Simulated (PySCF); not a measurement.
Geometry:
```
atom   x (Å)   y (Å)   z (Å)
 In1   1.744   0.020   1.247
  C2   1.304   0.139   3.363
  H3   0.222   0.282   3.504
  H4   1.837   0.977   3.836
  H5   1.604  -0.788   3.873
  C6   3.619  -0.092   0.173
  H7   3.420  -0.231  -0.899
  H8   4.234  -0.931   0.532
  H9   4.197   0.835   0.305
 N10   0.139   1.126   0.141
 C11  -0.618   2.330   0.345
 C12  -0.417  -0.005  -0.299
 N13  -1.541  -0.018  -1.097
 C14  -1.755   0.978  -2.113
 C15  -2.554  -1.029  -0.952
 N16   0.199  -1.122   0.093
 C17   0.160  -2.333  -0.679
 H18  -1.703   2.139   0.426
 H19  -0.474   3.078  -0.457
 H20  -0.303   2.814   1.284
 H21  -0.846   1.578  -2.241
 H22  -1.977   0.491  -3.079
 H23  -2.594   1.659  -1.879
 H24  -2.366  -1.613  -0.043
 H25  -2.598  -1.723  -1.812
 H26  -3.548  -0.556  -0.852
 H27   1.155  -2.807  -0.678
 H28  -0.545  -3.085  -0.278
 H29  -0.115  -2.154  -1.734
```

Geometry: PBE0-D3(BJ)/def2-SVP; GIAO shifts from PySCF 2.14, gas phase, scalar relativity only through the core potential, averaged over equivalent atoms.

At PBE0/pcSseg-1 (def2-TZVP on In) (310 basis functions):
| atoms | δ (ppm) |
| --- | --- |
| C12 | 175.8 |
| C14/C15 | 39.1 |
| C11/C17 | 36.4 |
| C2/C6 | -11.4 |
| H21/H22/H23/H24/H25/H26 | 2.75 |
| H18/H19/H20/H27/H28/H29 | 2.63 |
| H3/H4/H5/H7/H8/H9 | -0.20 |
| N10/N16 | 131.5 |
| N13 | 68.5 |

References, each an isolated molecule treated in the same way: 13C (184.41 ppm) and 1H (31.27 ppm) against TMS; NH3 for 15N (265.67 ppm).

Q: Predict the values at KT2/pcSseg-1 (def2-TZVP on In) on the same geometry.

A: 
```json
{"atoms": "C12", "δ at KT2/pcSseg-1 (def2-TZVP on In)": "164.0", "change": "-11.8"}
{"atoms": "C14/C15", "δ at KT2/pcSseg-1 (def2-TZVP on In)": "39.9", "change": "+0.8"}
{"atoms": "C11/C17", "δ at KT2/pcSseg-1 (def2-TZVP on In)": "37.5", "change": "+1.1"}
{"atoms": "C2/C6", "δ at KT2/pcSseg-1 (def2-TZVP on In)": "-8.9", "change": "+2.5"}
{"atoms": "H21/H22/H23/H24/H25/H26", "δ at KT2/pcSseg-1 (def2-TZVP on In)": "2.85", "change": "+0.10"}
{"atoms": "H18/H19/H20/H27/H28/H29", "δ at KT2/pcSseg-1 (def2-TZVP on In)": "2.76", "change": "+0.13"}
{"atoms": "H3/H4/H5/H7/H8/H9", "δ at KT2/pcSseg-1 (def2-TZVP on In)": "-0.11", "change": "+0.09"}
{"atoms": "N10/N16", "δ at KT2/pcSseg-1 (def2-TZVP on In)": "132.3", "change": "+0.8"}
{"atoms": "N13", "δ at KT2/pcSseg-1 (def2-TZVP on In)": "72.2", "change": "+3.7"}
```

Chemical shifts δ = σref − σ; TMS for 13C (183.22 ppm), 1H (31.18 ppm); 15N (264.30 ppm) against NH3, all at this level.

The largest change is at C12 (carbon bonded to 3 N). Cost: 310 basis functions. The order of the carbon signals is the same at both levels.

In is described by an effective core potential, so it has no shielding of its own here; spin–orbit effects on the atoms bonded to it, which can be large, are absent, and the values of these neighbours are rough. Experimental scales use liquid or dissolved standards, which lie at an offset from isolated NH3 (liquid NH3: subtract about 20 ppm).

Wall-clock times with 29 atoms in the input: PBE0/pcSseg-1 In:def2-TZVP NMR shielding, 1.7 min; KT2/pcSseg-1 In:def2-TZVP NMR shielding, 1.8 min. They ran on 2 threads of Intel Xeon Platinum 8259CL. This isn't a like-for-like benchmark. The hosts were shared, so the times are rough.
